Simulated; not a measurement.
`OBC[SiH3]` + H₂ → `BO` + `C[SiH3]`  (hydrogenolysis of a B–C bond)

Computed with an electronic-structure code on PBE0-D4/def2-TZVP structures; ΔE is electronic, products minus reactants. CBS: MP2 limit from def2 TZ/QZ plus the TZ coupled-cluster correction, frozen cores. This one scheme is used for every species. Each species was taken in one conformer, which may not be the lowest.

`OBC[SiH3]`:

Z-matrix (Å, degrees):
```
C
B 1 1.552
Si 1 1.880 2 110.9
H 1 1.095 2 111.3 3 -117.5
H 1 1.095 2 112.1 3 119.8
O 2 1.358 1 119.0 3 -96.6
H 2 1.205 1 121.8 3 81.3
H 3 1.488 1 110.6 2 -57.6
H 3 1.488 1 110.5 2 -177.4
H 3 1.487 1 110.7 2 62.4
H 6 0.960 2 113.1 1 177.8
```

H₂:

```xyz
2

H    -0.342    0.150   -0.001
H     0.342   -0.150    0.001
```

`BO`:

Cartesian coordinates in Å:
```
B -0.186 0.369 0.078
O 0.160 -0.912 0.314
H -0.874 0.902 0.899
H 0.188 0.932 -0.916
H 0.712 -1.292 -0.374
```

`C[SiH3]`:

Z-matrix (Å, degrees):
```
C
Si 1 1.871
H 1 1.092 2 110.8
H 1 1.092 2 110.8 3 -120.0
H 1 1.092 2 110.8 3 120.0
H 2 1.488 1 110.7 3 -179.9
H 2 1.488 1 110.7 3 -59.9
H 2 1.488 1 110.7 3 60.1
```

```
    species  CCSD(T)/CBS(def2) energy (Eh)
`OBC[SiH3]`                     -431.36750
         H₂                       -1.17544
       `BO`                     -101.80414
  `C[SiH3]`                     -330.73916
```

(1) Work out ΔE.

Largest T1 diagnostic among the species: 0.014.

Results:

(1) ΔE = (-101.80414) + (-330.73916) − (-431.36750) − (-1.17544) = -0.00036 Eh = -0.9 kJ/mol.

From r2SCAN to r2SCAN0 (25 % exact exchange), in def2-TZVPP and without D4, ΔE moves by −3.1 kJ/mol. In def2-TZVPP, CCSD(T) changes the Hartree–Fock value by +23.6 kJ/mol (the triples alone add +4.4 kJ/mol) and MP2 changes it by +28.4 kJ/mol. At CCSD(T), def2-SVP lies −4.8 kJ/mol from the extrapolated value and def2-TZVPP −1.7 kJ/mol.

Wall times of runs on species here (2 to 11 atoms): CCSD(T)/def2-SVP single point (4 runs), 0.1 to 4.3 s each; PBE0-D4/def2-TZVPP single point (4 runs), 0.05 to 3.9 s each; CCSD(T)/def2-TZVPP single point (4 runs), 0.1 s to 3.9 min each; PBE0-D4/def2-TZVP relaxation (4 runs), 0.15 s to 2.3 min each; PBE0-D4/def2-TZVP vibrational analysis (4 runs), 0.15 s to 3.4 min each. They ran on 2 to 4 threads of Arm Neoverse V2 or Intel Xeon Platinum 8259CL (where recorded). Some hosts were shared, and the program was a development build.
